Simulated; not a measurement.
# Two structures, one formula

The two ends of one reaction step of CH6AlNOS, singlet (PBE0-D4/def2-TZVP).

A:

```
11
angstrom
Al 0.2540 -0.2360 1.4116
N -0.6010 0.1669 -0.3546
C 0.3682 0.5744 -1.3944
S 1.5961 1.1403 2.0631
H -1.2592 0.9269 -0.2014
O -0.5973 -1.7001 1.6293
H -1.1475 -0.6383 -0.6502
H 0.9895 1.3686 -0.9811
H -0.1373 0.9092 -2.3013
H 1.0107 -0.2729 -1.6312
H -0.4764 -2.2388 2.4104
```

B:

| atom | x (Å) | y (Å) | z (Å) |
| --- | --- | --- | --- |
| Al1 | -0.0552 | -0.4759 | 1.0898 |
| N2 | -0.3219 | -0.4788 | -0.6494 |
| C3 | -0.0090 | 0.5171 | -1.6481 |
| S4 | 0.8808 | 1.1943 | 2.1460 |
| H5 | 1.0412 | 1.9211 | 1.0271 |
| O6 | -0.5578 | -1.8438 | 1.9493 |
| H7 | -0.7630 | -1.2934 | -1.0503 |
| H8 | 0.4675 | 1.3841 | -1.1836 |
| H9 | -0.9026 | 0.8861 | -2.1655 |
| H10 | 0.6871 | 0.1429 | -2.4083 |
| H11 | -0.4672 | -1.9535 | 2.8930 |

Computed with an electronic-structure code (basis: def2-TZVPP); correlated methods freeze the cores. B3LYP uses VWN-RPA correlation.

Q: Which structure is lower at CCSD(T), and by how much? (An estimate is asked for; the value comes from the calculation.)

A: The calculation gives: B, by 40.1 kJ/mol (electronic energy, against the other). By their contacts, A is CH₆AlNOS ([CH3][NH2][Al]([OH])[S]) and B is CH₆AlNOS ([CH3][NH][Al]([OH])[SH]).

All methods give the same order:

```tsv
method	E(B) − E(A) (kJ/mol)
SPW92	-31.3
PBE-D4	-33.7
BLYP-D4	-39.1
r2SCAN-D4	-36.3
B97M-V	-36.3
PBE0-D4	-36.0
B3LYP-D4	-41.0
r2SCAN0-D4	-37.3
BHLYP-D4	-43.2
CAM-B3LYP-D4	-45.8
wB97X-V	-44.9
wB97M-V	-40.0
B2PLYP	-40.4
PBE-QIDH	-37.7
RPA on PBE	-42.6
HF	-45.5
MP2	-38.7
CCSD	-43.4
CCSD(T)	-40.1
```

No T1 diagnostic of these runs exceeds 0.013.

Labels in which every atom is bracketed show which atoms are joined, not bond orders.

For scale, one of the runs: CCSD(T)/def2-TZVPP, 261 basis functions, launched by `dft run in.yaml --threads 8 --pin off --events-out ev --progress --plain --max-ram 19148MiB`. Time: 87 s of wall clock on 8 CPU threads of an Arm Neoverse V1; the host was shared. Peak host memory: 6 GiB.
